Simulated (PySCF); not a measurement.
## How the electrostatic solvation energy scales with the dielectric constant

System: CH7BO2Si (SMILES CB(O)O[SiH3]), singlet, geometry from GFN2-xTB. Level: HF/6-31G (PySCF). Sums are taken with unrounded values, so a last digit can differ.

IEF-PCM at a fixed geometry gives E(solvent) - E(gas) = -5.93 kcal/mol in 2-propanol (ε = 19.264). Other solvents: dichloromethane (ε = 8.93), n-hexane (ε = 1.8819).

Q: Estimate the other solvents by scaling with f(ε) = (ε - 1)/(2ε + 1) (Onsager, for a dipole).

A: f = 0.4621 for 2-propanol; each estimate is -5.93 × f(ε)/0.4621.
| solvent | f(ε) | estimate (kcal/mol) | IEF-PCM run (kcal/mol) |
|---|---|---|---|
| dichloromethane | 0.4205 | -5.40 | -5.31 |
| n-hexane | 0.1851 | -2.38 | -2.16 |
The scaling leaves out higher multipoles, the cavity's shape and the solute's polarisation. Cavity and dispersion terms are in neither column.
